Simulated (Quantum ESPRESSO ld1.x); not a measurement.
Question: The aim is the uranium ion U2+ in [Rn] 5f4. This ld1.x (Quantum ESPRESSO 7.5) run was made with `OMP_NUM_THREADS=1 ld1.x < ld1.in > ld1.out`. Can the result be used? Name any fault.

```
 &input
    zed=92.0,
    iswitch=1,
    rel=1,
    lsd=1,
    dft='PZ',
    config='[Rn] 5f4',
    verbosity='high',
    dx=0.15,
    prefix='ld1',
    max_out_wfc=37,
    file_charge='ld1.rho',
 /
```

Output (excerpt):

```
     Program LD1 v.7.5 starts

     --------------------------- All-electron run ----------------------------

     scalar relativistic calculation

     atomic number is 92.00
     dft =PZ   lsd =1 sic =0 latt =0  beta=0.20 tr2=1.0E-14
     Exchange-correlation= PZ
                           (   1   1   0   0   0   0   0)
     mesh = 115 r(mesh) =  97.34014 a.u. xmin = -8.00 dx = 0.15000
     1 Ry =  13.60569312 eV, c = 137.03599908

     n l     nl                  e(Ry)          e(Ha)          e(eV)
     1 0     1S 1( 1.00)   -8528.827396798   -4264.413698399-116040.6082598
     2 0     2S 1( 1.00)   -1595.519256626    -797.759628313 -21708.1453775
     2 1     2P 1( 3.00)   -1325.310491883    -662.655245942 -18031.7678453
     3 0     3S 1( 1.00)    -403.436543203    -201.718271601  -5489.0338014
     3 1     3P 1( 3.00)    -328.389779382    -164.194889691  -4467.9705630
     4 0     4S 1( 1.00)    -103.309363587     -51.654681794  -1405.5954977
     4 1     4P 1( 3.00)     -78.769199993     -39.384599997  -1071.7095627
     3 2     3D 1( 5.00)    -263.486821601    -131.743410801  -3584.9208367
     5 0     5S 1( 1.00)     -23.551589414     -11.775794707   -320.4356981
     5 1     5P 1( 3.00)     -15.940968981      -7.970484490   -216.8879320
     4 2     4D 1( 5.00)     -54.138312952     -27.069156476   -736.5892722
     6 0     6S 1( 1.00)      -4.369477476      -2.184738738    -59.4497696
     5 2     5D 1( 5.00)      -7.982951855      -3.991475927   -108.6135932
     4 3     4F 1( 7.00)     -28.052931586     -14.026465793   -381.6795784
     6 1     6P 1( 3.00)      -2.570360104      -1.285180052    -34.9715308
     5 3     5F 1( 4.00)      -1.039060220      -0.519530110    -14.1371345
     1 0     1S 2( 1.00)   -8528.827564670   -4264.413782335-116040.6105438
     2 0     2S 2( 1.00)   -1595.518266978    -797.759133489 -21708.1319126
     2 1     2P 2( 3.00)   -1325.309628470    -662.654814235 -18031.7560979
     3 0     3S 2( 1.00)    -403.414646196    -201.707323098  -5488.7358775
     3 1     3P 2( 3.00)    -328.367216551    -164.183608275  -4467.6635800
     4 0     4S 2( 1.00)    -103.292597484     -51.646298742  -1405.3673832
     4 1     4P 2( 3.00)     -78.753791902     -39.376895951  -1071.4999249
     3 2     3D 2( 5.00)    -263.468739720    -131.734369860  -3584.6748201
     5 0     5S 2( 1.00)     -23.474769147     -11.737384574   -319.3905051
     5 1     5P 2( 3.00)     -15.841060683      -7.920530342   -215.5286104
     4 2     4D 2( 5.00)     -54.121571364     -27.060785682   -736.3614913
     6 0     6S 2( 1.00)      -4.229828095      -2.114914047    -57.5497430
     5 2     5D 2( 5.00)      -7.857604047      -3.928802023   -106.9081493
     4 3     4F 2( 7.00)     -28.029328456     -14.014664228   -381.3584414
     6 1     6P 2( 3.00)      -2.457139479      -1.228569739    -33.4310857
     5 3     5F 2( 0.00)      -0.910114356      -0.455057178    -12.3827366

     final scf error:  3.5E-15 reached in  30 iterations

     Etot =  -55930.377359 Ry,  -27965.188679 Ha, -760971.550597 eV
     Total magnetization:    4.00 Bohr mag.

     Ekin =   65782.325964 Ry,   32891.162982 Ha,  895014.139978 eV
     Encl = -141552.967936 Ry,  -70776.483968 Ha,-1925926.242386 eV
     Eh   =   20755.884500 Ry,   10377.942250 Ha,  282398.195007 eV
     Exc  =    -915.619887 Ry,    -457.809943 Ha,  -12457.643195 eV
```

Answer: No (inaccurate). The line at issue: dx=0.15. The radial step is too large to integrate the orbitals; the run ends without a warning, but the energy is off by -0.6694 hartree against the default mesh. The sound input gives -27964.519 hartree.

Of two timed runs behind this, the shorter took 0.9 s of wall time and the longer 1.7 s, on one thread of Intel Xeon at 2.6 GHz. The hosts were shared, so the times are rough.
